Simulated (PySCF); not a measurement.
# Löwdin shares of the frontier orbitals

(Et2Ga-mu-NH2)2, C8H24Ga2N2.
Cartesian coordinates in Å at the PBE0-D3(BJ)/def2-SVP level; atoms count from 1:
```xyz
36
C8H24Ga2N2 angstrom
Ga     1.0943    0.8899    0.4134
C      2.9386    0.1567    0.3957
C      3.4201   -0.3234    1.7628
C      0.4923    2.5339    1.3512
C     -0.9997    2.8328    1.2344
N      0.3149    0.8398   -1.4574
Ga    -0.9987   -0.6376   -1.0070
C     -0.4614   -2.3190   -1.9185
C      1.0213   -2.6673   -1.8330
C     -2.8461    0.0951   -0.9353
C     -3.6761   -0.4044    0.2446
N     -0.1923   -0.6154    0.8527
H      2.9791   -0.6723   -0.3325
H      3.6244    0.9288    0.0048
H      4.4449   -0.7321    1.7351
H      2.7739   -1.1194    2.1706
H      3.4205    0.4911    2.5060
H      0.7780    2.4385    2.4138
H      1.0811    3.3867    0.9707
H     -1.6213    2.0104    1.6266
H     -1.2973    3.7420    1.7843
H     -1.3109    2.9822    0.1872
H     -0.1221    1.7103   -1.7578
H      0.9941    0.5933   -2.1765
H     -0.7759   -2.2517   -2.9750
H     -1.0688   -3.1376   -1.4924
H      1.3677   -2.7601   -0.7899
H      1.2657   -3.6210   -2.3315
H      1.6551   -1.8963   -2.3024
H     -3.3534   -0.1558   -1.8829
H     -2.7892    1.1973   -0.9119
H     -3.7703   -1.5031    0.2466
H     -3.2269   -0.1234    1.2125
H     -4.7010    0.0044    0.2466
H      0.2652   -1.4871    1.1170
H     -0.8609   -0.4065    1.5930
```

The calculation used TDDFT wB97X-D/def2-SVPD, vertical, gas phase, core orbitals frozen in the response in PySCF. Relativistic effects, spin–orbit coupling among them, are left out although an element past zinc is present.

Frontier orbitals with the atoms that hold most of them (Löwdin shares over 4%, at most four atoms):

```json
{"orbital": "HOMO-3", "ε (eV)": "-10.05", "atoms": "C8 10%, C4 10%, C10 9%, C2 9%"}
{"orbital": "HOMO-2", "ε (eV)": "-8.84", "atoms": "N12 16%, N6 16%, C10 10%, Ga7 8%"}
{"orbital": "HOMO-1", "ε (eV)": "-8.60", "atoms": "C4 14%, C2 13%, C8 11%, Ga1 10%"}
{"orbital": "HOMO", "ε (eV)": "-8.58", "atoms": "C8 15%, C10 13%, C2 12%, Ga7 10%"}
{"orbital": "LUMO", "ε (eV)": "1.25", "atoms": "Ga7 28%, Ga1 27%, H23 4%, H24 4%"}
{"orbital": "LUMO+1", "ε (eV)": "1.79", "atoms": "Ga7 28%, Ga1 27%"}
{"orbital": "LUMO+2", "ε (eV)": "2.00", "atoms": "Ga7 11%, Ga1 11%, C11 6%, H35 5%"}
```

The HOMO–LUMO gap is 9.83 eV. Where does the response calculation put the lowest singlet, and from which orbitals?

S1 is at 6.34 eV (f = 0.0039), 3.50 eV below the gap, made of HOMO→LUMO (72%), HOMO-1→LUMO+1 (17%). 

Next come S2 at 6.35 eV (f 0.051), HOMO-1→LUMO (70%), HOMO→LUMO+1 (17%); S3 at 6.51 eV (f 0.081), HOMO-2→LUMO (77%); S4 at 6.72 eV (f 0.0027), HOMO→LUMO+2 (55%), HOMO-1→LUMO+2 (24%); S5 at 6.76 eV (f 0.0049), HOMO-2→LUMO+2 (36%), HOMO-1→LUMO+2 (36%), HOMO→LUMO+2 (9%).

Time: 4.3 min wall, 9.0 min CPU (grids of density and orbitals included); peak memory 4.5 GiB. Hardware: 2 threads of an Intel Xeon 6975P-C, shared host with 192 logical CPUs at a one-minute load of 55.

One conformer stands for the species.
